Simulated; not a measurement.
Reactions of ClH$_{5}$OSi$_{2}$ (`O[SiH]([SiH3])Cl`).

Gas-phase electronic energies from the program, PBE0-D4/def2-TZVP geometries. CCSD(T)/CBS is the MP2 limit (def2-TZVPP, def2-QZVPP) plus CCSD(T) − MP2 in def2-TZVPP, frozen cores. This one scheme is used for every species. Elements past krypton have def2 core potentials. For Br, Te outer-core shells are correlated without core-valence functions, which leaves a few kJ/mol of doubt a bond. Scalar relativity is left out up to krypton. Each species was taken in one conformer, which may not be the lowest.

**Question.** Order these by ΔE at CCSD(T)/CBS, lowest first. (An estimate is asked.)
A. `O[SiH]([SiH3])Cl` + CH₃NH₂ → `CN[SiH]([SiH3])Cl` + H₂O
B. `O[SiH]([SiH3])Cl` + `O[Si](O)(F)F` → `O[SiH](Cl)O[Si](O)(F)F` + SiH₄
C. `O[SiH]([SiH3])Cl` + `CC(=O)O[SiH3]` → `O=C([SiH3])O[SiH3]` + `C[SiH](O)Cl`
D. `O[SiH]([SiH3])Cl` + `CS[SiH](O)O` → `O[SiH](O)S[SiH](O)Cl` + `C[SiH3]`
E. `O[SiH]([SiH3])Cl` + `[SiH3]OCS` → `O[Si]([SiH3])(S)Cl` + `CO[SiH3]`
F. `O[SiH]([SiH3])Cl` + `O[SiH2][TeH]` → `O[SiH2][SiH](O)Cl` + `[SiH3][TeH]`
G. `O[SiH]([SiH3])Cl` + `CO[SiH](C)O` → `C[Si@@H](O)O[Si@H](O)Cl` + `C[SiH3]`
H. `O[SiH]([SiH3])Cl` + `[SiH3]C(Cl)Br` → `O[Si]([SiH3])([SiH3])Cl` + `ClCBr`

**Answer.** G (-245.7 kJ/mol), B (-143.8 kJ/mol), D (-135.0 kJ/mol), E (-115.6 kJ/mol), C (-12.2 kJ/mol), H (-3.7 kJ/mol), F (+14.7 kJ/mol), A (+29.5 kJ/mol).

Largest T1 diagnostic: 0.016, for `O=C([SiH3])O[SiH3]`.

Wall times of runs on species here: PBE0-D4/def2-TZVP vibrational analysis (17 runs), 0.8 s to 6.6 min each. They ran on 2 to 4 threads of various Arm Neoverse and Intel Xeon processors (where recorded), plus one NVIDIA H100 GPU for 2 of the runs. Some shared hosts and GPUs; development build.
